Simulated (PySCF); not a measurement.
A series of related compounds: SMILES S(C)C1=NC=CC=P1, C5H6NPS; SMILES Cc1ncccp1, C5H6NP; SMILES c1c(F)ncpc1, C4H3FNP; SMILES C=Cc1ncccp1, C6H6NP; SMILES Clc1ncccp1, C4H3ClNP; SMILES COc1ccpcn1, C5H6NOP; `Cc1ccpcn1`, C5H6NP; `CC(=O)c1ccpcn1`, C6H6NOP; SMILES c1(C2CC2)ncccp1, C7H8NP; `CC(=O)c1ncccp1`, C6H6NOP; SMILES c1ccncp1, C4H4NP; `CCc1ccpcn1`, C6H8NP.

- GFN2-xTB geometry
- σ from GIAO-PBE0/pcSseg-1
- code: PySCF
- non-relativistic Hamiltonian, equivalent nuclei averaged, single conformer, no solvent model

Referencing at the same level of theory: $^{31}$P vs H3PO4; $^{15}$N against NH3.

(1) How does the $^{31}$P shift change along the series?

(2) How does the $^{15}$N shift change along the series?

Answers

(1) 
```tsv
compound	change	δ (ppm)	HOMO–LUMO gap (eV)
CSc1ncccp1	H replaced by SCH3	200.4	4.42
Cc1ncccp1	H replaced by CH3	212.8	5.19
Fc1ccpcn1	H replaced by F	197.4	5.64
C=Cc1ncccp1	H replaced by vinyl	218.6	4.90
Clc1ncccp1	H replaced by Cl	215.5	5.21
COc1ccpcn1	H replaced by OCH3	161.6	5.37
Cc1ccpcn1	H replaced by CH3	194.9	5.31
CC(=O)c1ccpcn1	H replaced by COCH3	248.8	4.50
c1cnc(C2CC2)pc1	H replaced by cPr	191.4	5.15
CC(=O)c1ncccp1	H replaced by COCH3	258.4	4.48
c1cncpc1	base	219.0	5.21
CCc1ccpcn1	H replaced by C2H5	194.7	5.30
```

(2) 
| compound | change | δ (ppm) | HOMO–LUMO gap (eV) |
| --- | --- | --- | --- |
| CSc1ncccp1 | H replaced by SCH3 | 340.8 | 4.42 |
| Cc1ncccp1 | H replaced by CH3 | 371.5 | 5.19 |
| Fc1ccpcn1 | H replaced by F | 339.9 | 5.64 |
| C=Cc1ncccp1 | H replaced by vinyl | 355.2 | 4.90 |
| Clc1ncccp1 | H replaced by Cl | 363.1 | 5.21 |
| COc1ccpcn1 | H replaced by OCH3 | 329.0 | 5.37 |
| Cc1ccpcn1 | H replaced by CH3 | 376.2 | 5.31 |
| CC(=O)c1ccpcn1 | H replaced by COCH3 | 365.7 | 4.50 |
| c1cnc(C2CC2)pc1 | H replaced by cPr | 359.6 | 5.15 |
| CC(=O)c1ncccp1 | H replaced by COCH3 | 373.3 | 4.48 |
| c1cncpc1 | base | 379.4 | 5.21 |
| CCc1ccpcn1 | H replaced by C2H5 | 374.3 | 5.30 |

Time and hardware: 12 timed runs behind this (PBE0/pcSseg-1 NMR shielding; inputs of 10 to 17 atoms) took 13 to 97 s of wall time each (median 40 s), on one thread of Arm Neoverse N1 or Arm Neoverse V1 (where recorded). Some hosts were shared with other jobs.
